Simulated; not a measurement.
All-electron atom: Es II in [Rn] 5f11 7s1.

Calculated with a radial shooting solver on a logarithmic mesh with Libxc functionals: Dirac Kohn-Sham, exchange-only B88, spin-unpolarised, spherical densities, finite nucleus; open shells are shared between the two j in proportion to 2j + 1; Fermi nuclear charge, rms radius 5.85 fm (estimated from 0.836 A^(1/3) + 0.57 fm).

Energy parts (eV):
total: -924243.46
kinetic: 1181386.89
electron-nucleus: -2431320.43
Hartree: 340541.30
exchange: -14851.22

Orbitals (lengths in bohr, moments of r in powers of bohr; r(max) is where P^2 peaks):
orbital     occ.  eigenvalue (eV)      <r^2>      <r>    r(max)
1s1/2          2        -138603.3  0.0002116  0.01220  0.007067
2s1/2          2        -26640.42   0.003075  0.05032   0.04325
2p1/2          2        -25794.64   0.002077  0.04024   0.03013
2p3/2          4        -20244.40   0.003233  0.05148   0.04002
3s1/2          2        -6881.885    0.01996   0.1315    0.1226
3p1/2          2        -6486.346    0.01776   0.1229    0.1129
3p3/2          4        -5183.118    0.02379   0.1430    0.1323
3d3/2          4        -4557.842    0.01768   0.1227    0.1011
3d5/2          6        -4305.458    0.01926   0.1285    0.1062
4s1/2          2        -1828.486    0.09118   0.2839    0.2719
4p1/2          2        -1644.332    0.08997   0.2808    0.2670
4p3/2          4        -1292.188     0.1158   0.3193    0.3039
4d3/2          4        -1000.398     0.1130   0.3133    0.2906
4d5/2          6        -937.5265     0.1209   0.3243    0.3008
4f5/2          6        -552.9926     0.1101   0.3076    0.2515
4f7/2          8        -535.6438     0.1137   0.3129    0.2559
5s1/2          2        -421.7366     0.3745   0.5786    0.5544
5p1/2          2        -345.9749     0.3995   0.5962    0.5658
5p3/2          4        -255.5263     0.5153   0.6774    0.6396
5d3/2          4        -144.4050     0.6267   0.7426    0.6783
5d5/2          6        -130.9958     0.6749   0.7706    0.7015
5f5/2    4.71429         -10.9770      1.621    1.138    0.8399
5f7/2    6.28571          -9.1960      1.789    1.188    0.8581
6s1/2          2         -63.2102      1.838    1.281     1.166
6p1/2          2         -40.8671      2.313    1.432     1.265
6p3/2          4         -27.1520      3.342    1.718     1.485
7s1/2          1          -8.8753      14.56    3.596     3.099

The highest occupied level is 7s1/2 at -8.875 eV. The density falls to 0.001 e/bohr^3 at r = 4.42 bohr.

The run behind this took 0.15 s (wall time) on one thread (processor not recorded).
